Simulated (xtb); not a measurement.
xtb input (GFN-FF):

```bash
xtb mol.xyz --gfnff --opt tight --chrg 0 --uhf 0
```
mol.xyz:
```
10

C     -1.81218320    -0.07437759     0.06289324
C     -0.69933297    -1.06281464     0.05701123
C      0.60559246    -0.77883360     0.00442750
C      1.11177589     0.55096639    -0.05458415
N      1.53455686     1.62270152    -0.10263921
H     -1.44971488     0.95155968     0.01830297
H     -2.47816369    -0.24824584    -0.78690246
H     -2.41965627    -0.19279634     0.96448427
H     -0.97615882    -2.11104047     0.09944615
H      1.34668257    -1.56803100     0.00465665
```

End of the output:

```
         :::::::::::::::::::::::::::::::::::::::::::::::::::::
         ::                     SUMMARY                     ::
         :::::::::::::::::::::::::::::::::::::::::::::::::::::
         :: total energy              -1.911761319243 Eh    ::
         :: gradient norm              0.000133635301 Eh/a0 ::
         ::.................................................::
         :: bond energy               -1.989604574836 Eh    ::
         :: angle energy               0.000959365436 Eh    ::
         :: torsion energy             0.000953978850 Eh    ::
         :: repulsion energy           0.111501650852 Eh    ::
         :: electrostat energy        -0.031687919651 Eh    ::
         :: dispersion energy         -0.004177118625 Eh    ::
         :: HB energy                  0.000000000000 Eh    ::
         :: XB energy                  0.000000000000 Eh    ::
         :: bonded atm energy          0.000293298731 Eh    ::
         :: external energy            0.000000000000 Eh    ::
         :: add. restraining           0.000000000000 Eh    ::
         :: total charge               0.000000000000 e     ::
         :::::::::::::::::::::::::::::::::::::::::::::::::::::

           -------------------------------------------------
          |                Property Printout                |
           -------------------------------------------------

molecular dipole:
                 x           y           z       tot (Debye)
 q only:       -1.149      -1.208       0.077       4.242
           -------------------------------------------------
          |                Geometry Summary                 |
           -------------------------------------------------

      molecular mass/u    :       67.0893506
   center of mass at/Å    :        0.0669026       0.0392051      -0.0034750
  moments of inertia/u·Å² :        0.4192321E+02   0.1388741E+03   0.1776520E+03
rotational constants/cm⁻¹ :        0.4021074E+00   0.1213878E+00   0.9489129E-01

 * 8 selected distances

     #   Z          #   Z                                           value/Å
     1   6 C        2   6 C                                       1.4803719 (max)
     2   6 C        3   6 C                                       1.3284068
     4   6 C        5   7 N                                       1.1607628
     1   6 C        6   1 H                                       1.0912245
Note: The following floating-point exceptions are signalling: IEEE_UNDERFLOW_FLAG IEEE_DENORMAL
normal termination of xtb
     1   6 C        7   1 H                                       1.0914317
     1   6 C        8   1 H                                       1.0914316
     2   6 C        9   1 H                                       1.0785605
     3   6 C       10   1 H                                       1.0774714 (min)

 * 3 distinct bonds (by element types)

   Z      Z             #   av. dist./Å        max./Å        min./Å
   1 H    6 C           5     1.0860240     1.0914317     1.0774714
   6 C    6 C           2     1.4043893     1.4803719     1.3284068
   6 C    7 N           1     1.1607628     1.1607628     1.1607628

optimized geometry written to: xtbopt.xyz

           -------------------------------------------------
          | TOTAL ENERGY               -1.911761319243 Eh   |
          | GRADIENT NORM               0.000133635301 Eh/α |
           -------------------------------------------------
########################################################################
[WARNING] Runtime exception occurred
-1- gfnff_setup: Could not read topology file.
########################################################################

------------------------------------------------------------------------
------------------------------------------------------------------------
 total:
 SCF:
 ANC optimizer:
```
